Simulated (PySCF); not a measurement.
Al(Cl)(OH)(SMe) (CH4AlClOS), SMILES C[S][Al]([OH])[Cl]. Atoms are numbered in the order given.

```xyz
9

Al    -0.2935    -0.3900     0.0000
Cl     0.5054    -2.3352     0.0000
O     -1.9685    -0.1084     0.0000
H     -2.6642    -0.7714     0.0000
S      1.0198     1.3270     0.0000
C     -0.2202     2.7034     0.0000
H     -1.2493     2.3227     0.0000
H     -0.0548     3.3161    -0.8963
H     -0.0548     3.3161     0.8963
```

The structure is a stationary point at B3LYP-D3(BJ)/def2-SVP. The structure was generated by enumeration; whether it is a known compound was not checked. The values are those of a single conformer.

The numbers are results of PySCF with PBE/def2-TZVP, not measurements.

Atomic charges (e):

```
atom    IAO  meta-Löwdin  Mulliken
----  -----  -----------  --------
Al1    0.97         0.87      0.49
Cl2   -0.34        -0.31     -0.23
O3    -0.80        -0.75     -0.49
H4     0.37         0.35      0.31
S5    -0.21        -0.19     -0.19
C6    -0.50        -0.39     -0.33
H7     0.17         0.15      0.17
H8     0.17         0.14      0.14
H9     0.17         0.14      0.14
```
